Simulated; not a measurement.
Calculated with an electronic-structure code (gas phase, PBE0-D4/def2-TZVP geometries, no zero-point term in ΔE). CBS: MP2 limit from def2 TZ/QZ plus the TZ coupled-cluster correction, frozen cores. Functionals use def2-TZVPP. B3LYP here is the variant with VWN-RPA as its local correlation; programs differ in this. For As outer-core shells are correlated without core-valence functions, which leaves a few kJ/mol of doubt a bond. Scalar relativity is left out up to krypton. One conformer a species, not always the lowest.

Consider the ligand exchange at a B–C bond: `BCC(=N)N` + `[SiH3]C[AsH2]` → `B[AsH]C[SiH3]` + `CC(=N)N`.

Is it downhill or uphill in electronic energy at CCSD(T)/CBS, and by how much? (Estimate.)

The program gave: Downhill: ΔE = -5.7 kcal/mol.

What do these levels give: PBE-D4, r2SCAN-D4, PBE0-D4, B3LYP-D4, B2PLYP, HF/def2-TZVPP, SCS-MP2/def2-TZVPP, CCSD/def2-TZVPP, HF/def2-QZVPP, SCS-MP2/def2-QZVPP, HF/CBS(def2), CCSD/CBS(def2)? (An estimate is asked.)

The calculation gave: PBE-D4 -5.7, r2SCAN-D4 -5.4, PBE0-D4 -5.3, B3LYP-D4 -4.5, B2PLYP -4.8, HF/def2-TZVPP -3.0, SCS-MP2/def2-TZVPP -5.0, CCSD/def2-TZVPP -4.9, HF/def2-QZVPP -2.9, SCS-MP2/def2-QZVPP -5.1, HF/CBS(def2) -2.8, CCSD/CBS(def2) -5.1 kcal/mol.

Largest T1 diagnostic among the species: 0.014.

In def2-TZVPP, CCSD(T) changes the Hartree–Fock value by −2.4 kcal/mol (the triples alone add −0.5 kcal/mol) and MP2 changes it by −2.9 kcal/mol.

Wall times of runs on species here (10 to 12 atoms): PBE-D4/def2-TZVPP single point (4 runs), 2.3 to 3.7 s each on 2 to 4 threads; PBE0-D4/def2-TZVP vibrational analysis (2 runs), 2.1 to 3.5 min each on 2 threads. They ran on Arm Neoverse V1 or Arm Neoverse V2. The hosts were shared, and the program was a development build.
